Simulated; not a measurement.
B8C2⁺. Total charge 1; doublet. Geometry PBE0-D4/def2-SVP, that of the neutral singlet; atoms count from 1.

| atom | x (Å) | y (Å) | z (Å) |
| --- | --- | --- | --- |
| B1 | -0.057 | -0.360 | 2.044 |
| B2 | 0.231 | 0.311 | -2.348 |
| B3 | 1.481 | -0.547 | -1.891 |
| B4 | 1.781 | -1.011 | -0.449 |
| B5 | -1.483 | 0.638 | 1.429 |
| B6 | 0.968 | -0.759 | 0.840 |
| B7 | 0.330 | -0.073 | -0.676 |
| B8 | -1.278 | 0.821 | -0.172 |
| C9 | -1.163 | 0.193 | 2.710 |
| C10 | -0.810 | 0.786 | -1.486 |

The structure comes from a short search, and lower isomers may exist.

Question: Estimate the Mulliken populations from the PBE0/def2-TZVP orbitals of the program.

Answer: 
```
atom  charge (e)  spin (α − β)
  B1       -0.15          0.01
  B2        0.10         -0.06
  B3        0.19          0.15
  B4        0.27          0.32
  B5        0.00          0.01
  B6        0.12          0.17
  B7       -0.03          0.02
  B8       -0.07          0.14
  C9        0.31         -0.03
 C10        0.26          0.28
```
Mulliken values and Mayer orders depend strongly on the basis.

Question: Where does the spin sit?

Answer: Summed by element: B 0.75, C 0.25, of 1 unpaired in all. Largest on single atoms: B4 0.32, C10 0.28, B6 0.17.

Question: And the Mayer bond orders between bonded heavy atoms (over 0.3)?

Answer: B1–B5 0.71 (1.85 Å); B1–B6 1.17 (1.63 Å); B1–C9 1.58 (1.40 Å); B2–B3 1.18 (1.58 Å); B2–B7 0.56 (1.72 Å); B2–C10 1.39 (1.43 Å); B3–B4 1.23 (1.55 Å); B3–B7 0.56 (1.74 Å); B4–B6 1.04 (1.54 Å); B4–B7 0.49 (1.74 Å); B5–B8 1.06 (1.62 Å); B5–C9 1.63 (1.39 Å); B6–B7 0.55 (1.78 Å); B7–B8 0.49 (1.91 Å); B7–C10 0.74 (1.64 Å); B8–C10 1.41 (1.40 Å).
